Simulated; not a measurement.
Calculated with an electronic-structure code (gas phase, PBE0-D4/def2-TZVP geometries, no zero-point term in ΔE). CCSD(T)/CBS adds triple-zeta CCSD(T) − MP2 to the extrapolated MP2 energy (def2 sets, frozen cores). This one scheme is used for every species. DFT in def2-TZVPP. B3LYP here is the variant with VWN-RPA as its local correlation; programs differ in this. Scalar relativity is left out up to krypton. Each species was taken in one conformer, which may not be the lowest.

Reaction (substitution at a C–Si bond): `O=C[SiH2][Zn][OH]` + `OCF` → `O=COCF` + `[OH][Zn][SiH3]`

(1) Is it downhill or uphill in electronic energy at CCSD(T)/CBS, and by how much? (Estimate.)

(2) What do these levels give: r2SCAN-D4, PBE0-D4, B3LYP-D4, ωB97X-V, ωB97M-V, B2PLYP, PBE, r2SCAN, HF/def2-TZVPP, SCS-MP2/def2-TZVPP, CCSD(T)/def2-TZVPP, CCSD/CBS(def2)? (Estimate.)

Largest T1 diagnostic among the species: 0.017.

Results:

(1) The program gave: Downhill: ΔE = -41.0 kJ/mol.

(2) The calculation gave: r2SCAN-D4 -54.5, PBE0-D4 -48.1, B3LYP-D4 -45.8, ωB97X-V -50.3, ωB97M-V -46.0, B2PLYP -48.2, PBE -47.8, r2SCAN -54.8, HF/def2-TZVPP -53.1, SCS-MP2/def2-TZVPP -46.1, CCSD(T)/def2-TZVPP -45.6, CCSD/CBS(def2) -40.0 kJ/mol.

In def2-TZVPP, CCSD(T) changes the Hartree–Fock value by +7.5 kJ/mol (the triples alone add −0.9 kJ/mol) and MP2 by +5.4 kJ/mol.

Wall-clock times of runs on species here (6 to 9 atoms): PBE0-D4/def2-TZVPP single point (4 runs), 0.9 to 4.7 s each on 2 to 4 threads; PBE0-D4/def2-TZVP vibrational analysis (2 runs), 24 s to 2.5 min each on 2 threads. They ran on various AMD EPYC and Arm Neoverse processors (where recorded). Some hosts were shared, and the program was a development build.
